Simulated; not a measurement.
Reaction (redistribution): `[NH2][Sc]([NH2])[O][SiH3]` + `[OH][Zn][N]([SiH3])[SiH3]` → `[NH2][Sc]([OH])[O][SiH3]` + `[NH2][Zn][N]([SiH3])[SiH3]`

Gas-phase electronic energies from the program, PBE0-D4/def2-TZVP geometries. CBS: MP2 limit from def2 TZ/QZ plus the TZ coupled-cluster correction, frozen cores. DFT in def2-TZVPP. B3LYP here is the variant with VWN-RPA as its local correlation; programs differ in this. For Sc outer-core shells are correlated without core-valence functions, which leaves a few kJ/mol of doubt a bond. Scalar relativity is left out up to krypton. One conformer a species, not always the lowest.

```tsv
level	ΔE (kJ/mol)	difference from CCSD(T)/CBS
LDA (SPW92)	-59.9	-6.4
PBE0-D4	-54.1	-0.6
B3LYP	-53.4	0.1
BHLYP	-54.6	-1.1
RPA@PBE/def2-TZVPP	-50.7	2.8
HF/def2-SVP	-57.4	-3.9
CCSD/def2-SVP	-63.8	-10.3
CCSD(T)/def2-TZVPP	-54.3	-0.8
HF/CBS(def2)	-48.9	4.6
CCSD/CBS(def2)	-53.2	0.3
CCSD(T)/CBS	-53.5	0
```

Largest T1 diagnostic among the species: 0.016.

At CCSD(T), def2-SVP lies −11.2 kJ/mol from the extrapolated value and def2-TZVPP −0.8 kJ/mol. Leaving LDA and LC-ωPBE aside and taking each functional with its dispersion term where it has one, the values, not all of them listed here, spread over 6.0 kJ/mol, from CAM-B3LYP-D4 to revPBE-D4. LDA lies −7.1 kJ/mol from PBE without D4.

CCSD(T)/CBS has its own doubt, a few kJ/mol and more with outer-core shells, so smaller differences from it don't rank the levels.

Wall-clock times of runs on species here (11 to 13 atoms): revPBE-D4/def2-TZVPP single point (4 runs), 1.2 to 3.7 s each on 2 to 4 threads, plus one NVIDIA H100 GPU for one of the runs; PBE0-D4/def2-TZVP vibrational analysis (4 runs), 63 s to 5.3 min each on 2 to 4 threads, plus one NVIDIA H100 GPU for one of the runs. They ran on various AMD EPYC, Arm Neoverse and Intel Xeon processors. The hosts and some GPUs were shared with other jobs. The program was a development build.
